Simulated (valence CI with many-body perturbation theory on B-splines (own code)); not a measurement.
Values are calculated unless marked as measured or tabulated.
## At34+: what each term of the Hamiltonian does

Method: relativistic CI+MBPT: five valence electrons over a frozen Dirac-Fock core [Kr] 4d10, radial functions for each j: 7 s, 7 p, 7 d, 7 f, 4 g, 2 h, with the one-electron correlation potential Σ1 (screened to all orders), the two-electron term Σ2, the three-electron term Σ3, Breit, model QED; selected single and double excitations, second order for the rest, scaled by the run's own slope (own B-spline code, finite nucleus).

No measured spectrum was set against this ion. As an estimate, large intervals hold to a few tenths of a per cent, small ones and those within an open d or f shell to about a per cent. Core correlation moves these levels by up to 6700 cm⁻¹, and in measured spectra 5 to 20 % of such shifts remained as error; rates that hang on mixing are uncertain with them. Among the levels kept, up to 670 cm⁻¹ of a level comes from second order outside the variational space, and about a tenth of that is noise between levels of different J, which matters for small intervals. Only levels of the ground parity were solved; by the run's estimate the other parity begins above the list, which can be wrong where configurations are misplaced.

Each rung adds one term. CI alone is the Dirac-Coulomb CI over the frozen core; QED comes last and gives the full result, which names the levels. Energies are above (4f5/2^5) J=5/2 on the same rung, in eV.

Levels are named by their leading jj configuration (3d3/2^4 stands for four electrons in 3d with j = 3/2), which in mixed levels can hold well under half, so a name can repeat and another be missing. Letters in brackets count levels of one name in rising energy.

| Level | CI alone | + Σ1 | + Σ2 | + Σ3 | + Breit | Full |
| --- | --- | --- | --- | --- | --- | --- |
| (4f5/2^4 4f7/2) J=7/2 [a] | 4.966 | 5.063 | 5.311 | 5.347 | 5.019 | 5.049 |
| (4f5/2^4 4f7/2) J=5/2 | 6.509 | 6.598 | 6.766 | 6.770 | 6.508 | 6.535 |
| (4f5/2^4 4f7/2) J=3/2 [a] | 7.038 | 7.133 | 7.310 | 7.331 | 7.063 | 7.092 |
| (4f5/2^4 4f7/2) J=1/2 | 7.921 | 8.032 | 8.205 | 8.206 | 7.878 | 7.911 |
| (4f5/2^4 4f7/2) J=9/2 [a] | 8.265 | 8.401 | 8.705 | 8.741 | 8.191 | 8.232 |
| (4f5/2^4 4f7/2) J=15/2 | 10.312 | 10.411 | 10.620 | 10.560 | 9.818 | 9.845 |
| (4f5/2^4 4f7/2) J=11/2 [a] | 10.150 | 10.288 | 10.541 | 10.560 | 9.921 | 9.961 |
| (4f5/2^4 4f7/2) J=7/2 [b] | 10.280 | 10.422 | 10.652 | 10.687 | 10.202 | 10.244 |
| (4f5/2^4 4f7/2) J=13/2 | 11.187 | 11.318 | 11.519 | 11.502 | 10.780 | 10.817 |
| (4f5/2^4 4f7/2) J=9/2 [b] | 12.661 | 12.812 | 12.955 | 13.000 | 12.414 | 12.457 |
| (4f5/2^3 4f7/2^2) J=5/2 [a] | 13.618 | 13.797 | 14.042 | 14.092 | 13.595 | 13.647 |
| (4f5/2^4 4f7/2) J=11/2 [b] | 14.640 | 14.809 | 14.966 | 15.043 | 14.338 | 14.385 |
| (4f5/2^3 4f7/2^2) J=9/2 [a] | 14.886 | 15.060 | 15.402 | 15.403 | 14.812 | 14.862 |
| (4f5/2^3 4f7/2^2) J=15/2 [a] | 15.225 | 15.430 | 15.911 | 15.915 | 14.892 | 14.952 |
| (4f5/2^3 4f7/2^2) J=5/2 [b] | 15.147 | 15.308 | 15.451 | 15.492 | 15.050 | 15.096 |
| (4f5/2^3 4f7/2^2) J=3/2 [a] | 15.016 | 15.212 | 15.662 | 15.703 | 15.158 | 15.215 |
| (4f5/2^3 4f7/2^2) J=11/2 [a] | 15.749 | 15.939 | 16.228 | 16.258 | 15.514 | 15.569 |
| (4f5/2^3 4f7/2^2) J=13/2 [a] | 15.851 | 16.052 | 16.392 | 16.410 | 15.518 | 15.577 |
| (4f5/2^3 4f7/2^2) J=1/2 | 16.617 | 16.795 | 17.195 | 17.145 | 16.690 | 16.741 |
| (4f5/2^4 4f7/2) J=3/2 [b] | 17.289 | 17.445 | 17.212 | 17.378 | 16.958 | 16.999 |
| (4f5/2^3 4f7/2^2) J=17/2 [a] | 17.497 | 17.695 | 18.089 | 18.090 | 16.973 | 17.030 |
| (4f5/2^3 4f7/2^2) J=7/2 [a] | 17.151 | 17.360 | 17.703 | 17.725 | 17.063 | 17.122 |
| (4f5/2^3 4f7/2^2) J=7/2 [b] | 18.272 | 18.443 | 18.588 | 18.609 | 18.066 | 18.114 |
| (4f5/2^3 4f7/2^2) J=9/2 [b] | 19.102 | 19.314 | 19.657 | 19.673 | 18.907 | 18.967 |
| (4f5/2^3 4f7/2^2) J=15/2 [b] | 19.467 | 19.679 | 19.981 | 19.963 | 18.916 | 18.976 |
| (4f5/2^3 4f7/2^2) J=9/2 [c] | 19.345 | 19.538 | 19.618 | 19.632 | 18.974 | 19.027 |
| (4f5/2^3 4f7/2^2) J=19/2 | 19.976 | 20.191 | 20.549 | 20.555 | 19.202 | 19.262 |
| (4f5/2^3 4f7/2^2) J=11/2 [b] | 19.975 | 20.188 | 20.457 | 20.464 | 19.609 | 19.669 |
| (4f5/2^3 4f7/2^2) J=21/2 | 20.760 | 20.972 | 21.293 | 21.311 | 19.812 | 19.871 |
| (4f5/2^3 4f7/2^2) J=5/2 [c] | 20.199 | 20.409 | 20.489 | 20.553 | 20.033 | 20.087 |
| (4f5/2^3 4f7/2^2) J=13/2 [b] | 20.485 | 20.701 | 21.048 | 21.010 | 20.050 | 20.110 |

Problem. How does the ionisation energy move along the ladder, and which term matters most?

Solution. CI alone 1352.5, + Σ1 1356.1, + Σ2 1369.0, + Σ3 1369.0, + Breit 1368.5, + QED 1368.6 eV. The largest step is Σ2, 12.9 eV. NIST lists 1380 ± 70 eV (theoretical).

Run time: the run behind this took 8.6 min on one thread of Intel Xeon at 2.3 GHz. The host was shared with other jobs.
